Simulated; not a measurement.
Results of a calculation; reference values are marked as such.
Es3+, configuration [Rn] 5f9 7d1 (not the ground configuration).

Level of theory: Dirac Kohn-Sham, LDA (Slater exchange, Perdew-Wang correlation), spin-unpolarised, spherical densities, point nucleus; open shells fill j = l - 1/2 first (a radial shooting solver on a logarithmic mesh with Libxc functionals).

Energy parts (hartree):
part                       energy
total                 -33987.9042
kinetic                43728.3139
electron-nucleus      -89581.8741
Hartree                12397.9477
exchange-correlation    -532.2917

Orbitals (lengths in bohr, moments of r in powers of bohr):
| orbital | occ. | eigenvalue (hartree) | <r^2> |
|---|---|---|---|
| 1s1/2 | 2 | -5104.929 | 0.0002106 |
| 2s1/2 | 2 | -982.1867 | 0.003066 |
| 2p1/2 | 2 | -949.0165 | 0.002077 |
| 2p3/2 | 4 | -744.9924 | 0.003235 |
| 3s1/2 | 2 | -254.6677 | 0.01993 |
| 3p1/2 | 2 | -239.6551 | 0.01777 |
| 3p3/2 | 4 | -191.7411 | 0.02381 |
| 3d3/2 | 4 | -168.7908 | 0.01769 |
| 3d5/2 | 6 | -159.5240 | 0.01927 |
| 4s1/2 | 2 | -68.62590 | 0.09105 |
| 4p1/2 | 2 | -61.73849 | 0.09001 |
| 4p3/2 | 4 | -48.77973 | 0.1160 |
| 4d3/2 | 4 | -38.08246 | 0.1132 |
| 4d5/2 | 6 | -35.77304 | 0.1211 |
| 4f5/2 | 6 | -21.66481 | 0.1101 |
| 4f7/2 | 8 | -21.02729 | 0.1138 |
| 5s1/2 | 2 | -16.87536 | 0.3728 |
| 5p1/2 | 2 | -14.05469 | 0.3983 |
| 5p3/2 | 4 | -10.70065 | 0.5137 |
| 5d3/2 | 4 | -6.61524 | 0.6213 |
| 5d5/2 | 6 | -6.11623 | 0.6682 |
| 5f5/2 | 6 | -1.64148 | 1.303 |
| 5f7/2 | 3 | -1.56740 | 1.372 |
| 6s1/2 | 2 | -3.53225 | 1.739 |
| 6p1/2 | 2 | -2.66503 | 2.109 |
| 6p3/2 | 4 | -2.08422 | 2.853 |
| 7d3/2 | 1 | -0.48830 | 26.13 |
| 7d5/2 | 0 | -0.47701 | 27.28 |

The highest occupied level is 7d3/2 at -13.287 eV. The density falls to 0.001 e/bohr^3 at r = 4.88 bohr. Summed over all electrons, <r^2> = 71.22 bohr^2, which gives a Langevin (diamagnetic) susceptibility term of -56.4 x 10^-6 cm^3/mol.

Cost: the run behind this took 0.31 s on one thread (processor not recorded).
